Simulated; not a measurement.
Species: At XVII. Configuration: [Xe] 4f14 5d0.75 5f0.25 (fractional occupations, a model configuration). Calculated with a radial shooting solver on a logarithmic mesh with Libxc functionals: Dirac Kohn-Sham, PBEsol, spin-unpolarised, spherical densities, point nucleus; open shells fill j = l - 1/2 first.

Radial electron density D(r) = 4 pi r^2 rho(r):

r (bohr),D(r) (e/bohr)
0.001831,34.36
0.002097,40.62
0.002422,48.16
0.002775,56.12
0.003205,65.36
0.003672,74.71
0.00424,85.01
0.004897,95.33
0.00561,104.6
0.006479,113.4
0.007423,120.1
0.008573,124.9
0.009822,126.8
0.01134,126.0
0.0131,122.8
0.01501,118.4
0.01733,114.0
0.01986,111.9
0.02293,113.7
0.02628,120.2
0.03035,131.6
0.03505,145.0
0.04015,155.8
0.04637,161.0
0.05312,157.7
0.06135,146.8
0.07029,134.8
0.08118,127.6
0.09375,130.9
0.1074,141.7
0.124,152.0
0.1421,150.7
0.1641,133.8
0.188,110.5
0.2172,92.34
0.2508,90.00
0.2873,98.22
0.3318,104.2
0.3802,97.44
0.4391,77.97
0.503,56.56
0.5809,39.15
0.6709,28.88
0.7686,22.58
0.8877,16.27
1.017,10.22
1.175,5.032
1.346,2.054
1.554,0.6254
1.795,0.1509
2.056,0.03254
2.375,0.005257
2.721,0.0007394

D(r) has 4 maxima, at r = 0.0101, 0.0471, 0.131, 0.332 bohr, and minima at 0.0202, 0.0838, 0.237 bohr, inside which lie 2.04, 11.01, 30.14 electrons.

Cost: the run behind this needed 0.27 s on one thread (processor not recorded).
